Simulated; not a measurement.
Reaction (ligand exchange at a Ge–C bond): `F[C]1([GeH3])O[SiH2]1` + `CO[SiH2]S` → `CO[SiH2][S][GeH3]` + `FC1O[SiH2]1`

Gas-phase electronic energies from the program, PBE0-D4/def2-TZVP geometries. CCSD(T)/CBS is the MP2 limit (def2-TZVPP, def2-QZVPP) plus CCSD(T) − MP2 in def2-TZVPP, frozen cores. This one scheme is used for every species. DFT in def2-TZVPP. B3LYP here is the variant with VWN-RPA as its local correlation; programs differ in this. For Ge outer-core shells are correlated without core-valence functions, which leaves a few kJ/mol of doubt a bond. Scalar relativity is left out up to krypton. Each species was taken in one conformer, which may not be the lowest.

```csv
level,ΔE (kcal/mol)
B3LYP-D4,-17.8
CCSD(T)/def2-TZVPP,-17.5
```

Question: What does CCSD(T)/CBS give? (An estimate is asked.)

Answer: The calculation gave: -17.6 kcal/mol. The listed levels differ from it by -0.2, 0.1 kcal/mol.

Largest T1 diagnostic among the species: 0.015.

The D4 term adds −0.9 kcal/mol with B3LYP and −0.5 kcal/mol with PBE0; it sums over pairs of atoms, weighted by their polarisabilities, and B3LYP, whose exchange is more repulsive, gets the larger term. From PBE to PBE0 (25 % exact exchange), in def2-TZVPP and without D4, ΔE moves by −1.5 kcal/mol. In def2-TZVPP, CCSD(T) changes the Hartree–Fock value by +2.9 kcal/mol (the triples alone add +0.3 kcal/mol) and MP2 changes it by +1.8 kcal/mol.

CCSD(T)/CBS has its own doubt, a few kJ/mol and more with outer-core shells, so smaller differences from it don't rank the levels.

Wall times of runs on species here (7 to 13 atoms): PBE0-D4/def2-TZVPP single point (4 runs), 2.2 to 3.9 s each on 2 to 4 threads, plus one NVIDIA H100 GPU for one of the runs; PBE0-D4/def2-TZVP vibrational analysis (3 runs), 42 s to 3.4 min each on 2 to 4 threads, plus one NVIDIA H100 GPU for one of the runs. They ran on AMD EPYC 7R13 or Arm Neoverse V1. The hosts and some GPUs were shared with other jobs. The program was a development build.
